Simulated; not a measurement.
Computed with an electronic-structure code on PBE0-D4/def2-TZVP structures; ΔE is electronic, products minus reactants. CCSD(T)/CBS is the MP2 limit (def2-TZVPP, def2-QZVPP) plus CCSD(T) − MP2 in def2-TZVPP, frozen cores. This one scheme is used for every species. Functionals use def2-TZVPP. B3LYP here is the variant with VWN-RPA as its local correlation; programs differ in this. Scalar relativity is left out up to krypton.

Consider the ligand exchange at a Zn–C bond: `C[CH](Cl)[ZnH]` + CH₃OH → `C[O][ZnH]` + `CCCl`.

| level | ΔE (kcal/mol) | difference from CCSD(T)/CBS |
| --- | --- | --- |
| PBE-D4 | -15.0 | 1.3 |
| r2SCAN-D4 | -16.7 | -0.4 |
| PBE0-D4 | -15.2 | 1.1 |
| ωB97X-V | -17.1 | -0.8 |
| B2PLYP | -17.8 | -1.5 |
| PBE | -15.6 | 0.7 |
| PBE0 | -15.7 | 0.6 |
| B3LYP | -17.8 | -1.5 |
| MP2/def2-TZVPP | -16.5 | -0.2 |
| SCS-MP2/def2-TZVPP | -17.4 | -1.1 |
| CCSD/def2-TZVPP | -17.0 | -0.7 |
| CCSD(T)/def2-TZVPP | -16.4 | -0.1 |
| SCS-MP2/def2-QZVPP | -17.6 | -1.3 |
| HF/CBS(def2) | -20.8 | -4.5 |
| MP2/CBS(def2) | -16.4 | -0.1 |
| CCSD/CBS(def2) | -16.9 | -0.6 |
| CCSD(T)/CBS | -16.3 | 0 |

Largest T1 diagnostic among the species: 0.017.

In def2-TZVPP, CCSD(T) changes the Hartree–Fock value by +3.6 kcal/mol (the triples alone add +0.6 kcal/mol) and MP2 changes it by +3.4 kcal/mol. The D4 term adds +0.9 kcal/mol with B3LYP and +0.5 kcal/mol with PBE0; it sums over pairs of atoms, weighted by their polarisabilities, and B3LYP, whose exchange is more repulsive, gets the larger term.

CCSD(T)/CBS has its own doubt, a few kJ/mol, so smaller differences from it don't rank the levels.

Wall times of runs on species here (6 to 9 atoms): PBE-D4/def2-TZVPP single point (4 runs), 1.4 to 2.6 s each on 2 to 4 threads; wB97X-V/def2-TZVPP single point (4 runs), 4 to 8.5 s each on 2 to 4 threads; PBE0-D4/def2-TZVP relaxation (4 runs), 6 to 26 s each on 2 to 4 threads; CCSD(T)/def2-QZVPP single point, 87 s on 2 threads. They ran on AMD EPYC 7R13 or Arm Neoverse V1 (where recorded). Some hosts were shared with other jobs. The program was a development build.
